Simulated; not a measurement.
A set of 12 reactions (ligand exchange), with CCSD(T)/CBS values in kJ/mol:

```json
{"reaction": "`C[SiH2][SiH2][AlH2]` + `N=CF` → `C[SiH2]/N=C/F` + `[AlH2][SiH3]`", "ΔE": "-44.4"}
{"reaction": "`C=[N][SbH][SiH2]O` + `O[SiH](Cl)Cl` → `O[SiH2]O[SiH](Cl)Cl` + `C=[N][SbH2]`", "ΔE": "-108.8"}
{"reaction": "`[NH2][GeH2][B](O)O` + `N[SiH](O)F` → `[NH2][GeH2][O][SiH](N)F` + `OBO`", "ΔE": "-80.0"}
{"reaction": "`N[SiH2][NH][AlH][F]` + PH₃ → `[F][AlH][PH2]` + `N[SiH2]N`", "ΔE": "57.3"}
{"reaction": "`C#[C][GeH2][F]` + `O[SiH3]` → `[F][GeH2][O][SiH3]` + `C#C`", "ΔE": "-37.5"}
{"reaction": "`[NH2][GaH][SiH2]O` + `CN[SiH2]Cl` → `CN([SiH2]O)[SiH2]Cl` + `[NH2][GaH2]`", "ΔE": "-59.6"}
{"reaction": "`CBCC#CC` + `NCS` → `CBSCN` + `CC#CC`", "ΔE": "-111.1"}
{"reaction": "`C[B]([GaH2])CO` + `[OH][AlH2]` → `[AlH2][O][GaH2]` + `CBCO`", "ΔE": "-74.7"}
{"reaction": "`BOC(=C)N` + `[CH2]1[NH][AlH]1` → `B[N]1[CH2][AlH]1` + `C=C(N)O`", "ΔE": "-13.3"}
{"reaction": "`CO[SiH2][S][GeH3]` + `CSS` → `CS[S][GeH3]` + `CO[SiH2]S`", "ΔE": "5.8"}
{"reaction": "`C[CH2][Zn][CH3]` + `[SiH3]S` → `[CH3][Zn][S][SiH3]` + `CC`", "ΔE": "-146.9"}
{"reaction": "`C[C](=O)[SnH3]` + CH₃NH₂ → `C[NH][SnH3]` + `CC=O`", "ΔE": "-14.9"}
```

Computed with an electronic-structure code on PBE0-D4/def2-TZVP structures; ΔE is electronic, products minus reactants. CBS: MP2 limit from def2 TZ/QZ plus the TZ coupled-cluster correction, frozen cores. This one scheme is used for every species. DFT in def2-TZVPP. B3LYP here is the variant with VWN-RPA as its local correlation; programs differ in this. def2 core potentials past Kr. For Ga, Ge, Sb, Sn outer-core shells are correlated without core-valence functions, which leaves a few kJ/mol of doubt a bond. Scalar relativity is left out up to krypton. Each species was taken in one conformer, which may not be the lowest. Close contacts that the SMILES don't draw, and that count in the energies: O···Ga 2.33 Å in `C[B]([GaH2])CO`.

Problem. Give the mean, mean absolute and largest difference (level minus CCSD(T)/CBS, kJ/mol) for: r2SCAN-D4, PBE0-D4, B3LYP-D4, ωB97X-V, ωB97M-V, PBE, r2SCAN, B3LYP, HF/def2-TZVPP, MP2/def2-TZVPP, CCSD/def2-TZVPP, SCS-MP2/def2-QZVPP, HF/CBS(def2), CCSD/CBS(def2). (An estimate is asked.)

Solution. The program gave:
```csv
level,mean,mean absolute,largest
r2SCAN-D4,0.3,2.4,7.9
PBE0-D4,3.6,6.5,12.7
B3LYP-D4,-0.9,3.1,-7.2
ωB97X-V,-1.4,2.2,-6.1
ωB97M-V,-1.0,3.0,-5.4
PBE,7.1,11.3,23.1
r2SCAN,0.4,3.0,7.9
B3LYP,-0.5,5.2,-14.3
HF/def2-TZVPP,-12.3,13.9,-35.5
MP2/def2-TZVPP,-2.6,4.8,-10.0
CCSD/def2-TZVPP,-1.5,3.3,-9.6
SCS-MP2/def2-QZVPP,-4.2,5.6,-14.0
HF/CBS(def2),-13.3,14.9,-39.1
CCSD/CBS(def2),-1.1,1.7,-4.1
```

The largest T1 diagnostic in the set is 0.015, for `C[C](=O)[SnH3]` (customary mark 0.02).

CCSD(T)/CBS is a level of theory with its own doubt, and the functionals carry their triple-zeta basis error, so these figures describe this set and don't rank the functionals.

Wall-clock times of runs on species here (4 to 15 atoms): PBE0-D4/def2-TZVPP single point (48 runs), 0.4 to 11 s each on 2 to 4 threads, plus one NVIDIA H100 GPU for 5 of the runs; B97M-V/def2-TZVPP single point (35 runs), 0.85 to 24 s each on 2 to 4 threads, plus one NVIDIA H100 GPU for one of the runs; CCSD(T)/def2-QZVPP single point (12 runs), 3.9 s to 5.7 min each on 2 to 4 threads, plus one NVIDIA H100 GPU for 6 of the runs; PBE0-D4/def2-TZVP vibrational analysis (34 runs), 6 s to 2.6 min each on 2 to 4 threads, plus one NVIDIA H100 GPU for 3 of the runs. They ran on various AMD EPYC, Arm Neoverse and Intel Xeon processors (where recorded). Some hosts and some GPUs were shared, and the program was a development build.
